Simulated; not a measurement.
Born–Oppenheimer molecular dynamics of BCl2H4NO (9 atoms, charge 0, multiplicity 1). It starts at the highest image of a converged band, a first-order saddle point between two minima.

All numbers below come from RKS PBE-D4/def2-SVP.

```json
{"ensemble": "NVE (velocity Verlet)", "time step": "0.5 fs", "steps asked": "200", "starting velocities drawn for": "300 K", "seed": "7964"}
```

Frames 5 fs apart, positions in Å, forces in eV/Å.

Velocities at 30 fs (Å/ps):

```
B 2.35 -3.45 -0.10
N -0.83 -7.40 3.71
H 1.63 -14.96 10.66
H 0.97 -6.08 -16.70
Cl -2.11 0.09 0.22
Cl 2.21 0.74 0.80
O -1.87 6.94 -4.24
H 3.98 11.19 -13.12
H 5.61 10.49 0.10
```

```xyz
9
Properties=species:S:1:pos:R:3:forces:R:3 time_fs=30 energy_less_start_eV=0.078 T=216
B -0.102 0.171 0.346 0.68 -0.02 -0.94
N -0.093 0.007 1.790 -2.06 -1.46 0.10
H -0.672 -0.830 2.082 0.58 1.10 -0.26
H 0.806 -0.102 2.192 1.55 -0.10 0.65
Cl 1.487 0.032 -0.632 -0.71 0.36 0.68
Cl -1.506 -0.566 -0.565 -0.05 0.39 0.28
O -0.435 2.048 0.474 -0.49 -0.05 -0.36
H -1.342 2.216 0.124 0.29 -0.08 -0.15
H -0.604 1.902 1.440 0.20 -0.14 0.00
9
Properties=species:S:1:pos:R:3:forces:R:3 time_fs=35 energy_less_start_eV=0.070 T=224
B -0.084 0.152 0.338 0.09 -0.28 0.07
N -0.104 -0.038 1.808 2.80 1.13 -0.70
H -0.628 -0.822 2.117 -0.89 -1.12 0.46
H 0.901 -0.137 2.156 -1.49 0.12 -0.28
Cl 1.475 0.034 -0.629 -0.38 0.35 0.57
Cl -1.495 -0.561 -0.560 -0.20 0.30 0.11
O -0.445 2.082 0.451 0.57 -0.36 -0.30
H -1.314 2.263 0.049 -0.24 -0.07 0.10
H -0.569 1.942 1.420 -0.27 -0.07 -0.04
9
Properties=species:S:1:pos:R:3:forces:R:3 time_fs=40 energy_less_start_eV=0.094 T=198
B -0.065 0.128 0.332 -0.49 -0.51 0.84
N -0.092 -0.076 1.815 -1.58 -0.42 -1.36
H -0.666 -0.887 2.182 0.65 1.14 -0.65
H 0.844 -0.162 2.125 1.58 -0.21 0.94
Cl 1.460 0.038 -0.622 0.11 0.32 0.33
Cl -1.486 -0.554 -0.555 -0.37 0.20 -0.03
O -0.449 2.110 0.424 0.42 -0.35 -0.16
H -1.315 2.288 0.002 -0.03 -0.15 0.26
H -0.587 1.964 1.391 -0.29 -0.02 -0.15
9
Properties=species:S:1:pos:R:3:forces:R:3 time_fs=45 energy_less_start_eV=0.037 T=260
B -0.056 0.093 0.342 -0.31 -0.48 0.80
N -0.080 -0.113 1.803 2.74 1.17 -0.75
H -0.660 -0.834 2.164 -0.97 -0.91 0.37
H 0.898 -0.207 2.216 -1.44 0.19 -0.50
Cl 1.445 0.044 -0.612 0.48 0.28 0.12
Cl -1.479 -0.545 -0.549 -0.57 0.08 -0.08
O -0.447 2.134 0.394 -0.15 -0.18 0.08
H -1.332 2.281 0.001 0.07 -0.11 -0.17
H -0.664 1.980 1.340 0.15 -0.04 0.14
9
Properties=species:S:1:pos:R:3:forces:R:3 time_fs=50 energy_less_start_eV=0.003 T=299
B -0.052 0.047 0.368 0.19 -0.20 -0.43
N -0.046 -0.141 1.778 -2.13 -0.86 0.19
H -0.747 -0.832 2.152 0.66 0.95 -0.43
H 0.807 -0.226 2.275 1.39 0.00 0.61
Cl 1.434 0.052 -0.602 0.63 0.22 0.01
Cl -1.476 -0.537 -0.545 -0.72 -0.03 -0.05
O -0.447 2.154 0.366 -0.49 -0.11 0.49
H -1.335 2.249 -0.036 0.10 -0.04 -0.32
H -0.709 1.989 1.304 0.37 0.06 -0.07
9
Properties=species:S:1:pos:R:3:forces:R:3 time_fs=55 energy_less_start_eV=0.002 T=299
B -0.045 -0.003 0.384 0.59 0.12 -1.42
N -0.024 -0.177 1.761 1.04 0.05 1.63
H -0.794 -0.719 2.106 -0.62 -0.38 0.66
H 0.835 -0.229 2.359 -0.88 0.09 -0.85
Cl 1.427 0.062 -0.592 0.77 0.14 -0.11
Cl -1.478 -0.528 -0.540 -0.80 -0.12 -0.02
O -0.453 2.173 0.343 -0.03 0.12 -0.30
H -1.309 2.204 -0.134 0.11 -0.06 0.19
H -0.686 2.008 1.274 -0.18 0.04 0.22
9
Properties=species:S:1:pos:R:3:forces:R:3 time_fs=60 energy_less_start_eV=-0.029 T=333
B -0.026 -0.051 0.373 0.19 0.05 -0.31
N -0.003 -0.216 1.764 -1.89 -0.44 0.21
H -0.875 -0.627 2.157 0.83 0.31 0.07
H 0.807 -0.215 2.353 0.63 -0.02 0.38
Cl 1.425 0.072 -0.582 1.11 0.06 -0.38
Cl -1.485 -0.520 -0.536 -0.75 -0.16 -0.05
O -0.459 2.194 0.319 0.45 0.20 0.21
H -1.277 2.147 -0.203 -0.32 -0.06 0.20
H -0.691 2.042 1.260 -0.27 0.06 -0.32
9
Properties=species:S:1:pos:R:3:forces:R:3 time_fs=65 energy_less_start_eV=-0.080 T=389
B -0.004 -0.098 0.356 -0.56 -0.13 1.12
N 0.000 -0.259 1.773 0.21 0.08 -0.16
H -0.860 -0.495 2.269 0.05 -0.10 0.02
H 0.840 -0.208 2.368 -0.36 0.02 -0.40
Cl 1.431 0.083 -0.575 1.37 -0.01 -0.57
Cl -1.497 -0.513 -0.532 -0.58 -0.14 -0.08
O -0.461 2.218 0.295 -0.31 0.22 -0.24
H -1.287 2.076 -0.217 0.21 0.03 0.10
H -0.758 2.085 1.211 -0.03 0.01 0.21
9
Properties=species:S:1:pos:R:3:forces:R:3 time_fs=70 energy_less_start_eV=-0.072 T=380
B 0.008 -0.147 0.361 -0.82 -0.05 1.02
N 0.001 -0.302 1.778 0.43 0.15 -0.13
H -0.824 -0.395 2.374 -0.08 -0.17 -0.34
H 0.855 -0.188 2.334 -0.11 0.03 -0.27
Cl 1.446 0.094 -0.572 0.99 -0.14 -0.33
Cl -1.513 -0.507 -0.528 -0.28 -0.11 0.00
O -0.466 2.245 0.270 -0.55 0.16 0.44
H -1.275 2.009 -0.225 0.07 0.01 -0.36
H -0.823 2.138 1.178 0.35 0.13 -0.03
9
Properties=species:S:1:pos:R:3:forces:R:3 time_fs=75 energy_less_start_eV=-0.081 T=390
B 0.002 -0.198 0.385 -0.37 0.27 -0.46
N 0.006 -0.342 1.778 -0.19 0.12 0.52
H -0.808 -0.326 2.415 0.31 -0.25 -0.65
H 0.877 -0.165 2.269 0.29 0.04 0.18
Cl 1.467 0.104 -0.570 0.12 -0.38 0.21
Cl -1.531 -0.502 -0.524 -0.01 -0.11 0.12
O -0.479 2.274 0.249 -0.21 0.21 -0.09
H -1.232 1.948 -0.290 0.14 0.06 0.13
H -0.826 2.217 1.157 -0.07 0.04 0.03
9
Properties=species:S:1:pos:R:3:forces:R:3 time_fs=80 energy_less_start_eV=-0.018 T=320
B -0.012 -0.242 0.401 0.28 0.52 -1.31
N 0.016 -0.380 1.784 1.90 0.33 -0.04
H -0.792 -0.319 2.369 -0.70 -0.18 0.56
H 0.930 -0.134 2.225 -0.90 -0.27 -0.08
Cl 1.489 0.111 -0.568 -0.61 -0.57 0.59
Cl -1.550 -0.498 -0.520 0.17 -0.13 0.22
O -0.494 2.307 0.228 0.42 0.41 -0.12
H -1.172 1.894 -0.339 -0.21 -0.03 0.26
H -0.842 2.303 1.135 -0.35 -0.09 -0.07
9
Properties=species:S:1:pos:R:3:forces:R:3 time_fs=85 energy_less_start_eV=-0.005 T=307
B -0.020 -0.275 0.391 0.80 0.61 -0.62
N 0.041 -0.414 1.789 -1.97 -0.08 -0.54
H -0.835 -0.360 2.367 1.14 -0.25 -0.55
H 0.896 -0.137 2.220 0.87 0.25 0.80
Cl 1.508 0.114 -0.561 -0.96 -0.64 0.64
Cl -1.567 -0.494 -0.514 0.26 -0.16 0.23
O -0.505 2.345 0.206 -0.10 0.21 0.24
H -1.149 1.841 -0.332 -0.04 0.07 0.05
H -0.927 2.373 1.089 0.00 -0.01 -0.25
```

Of the whole run (100 fs, mean temperature of the second half 334 K): The conserved energy stayed within 0.21 meV per atom of its start (net change 0.19 meV per atom), so the integration is sound. A run of 0.1 ps of so small a system gives no equilibrium averages. The orbitals stay closed-shell, which can raise the energy where a bond breaks towards radicals; this wasn't checked here.

Time of the run: 5.5 min on 2 threads of Arm Neoverse V1, on a shared host, peak memory 0.14 GiB.
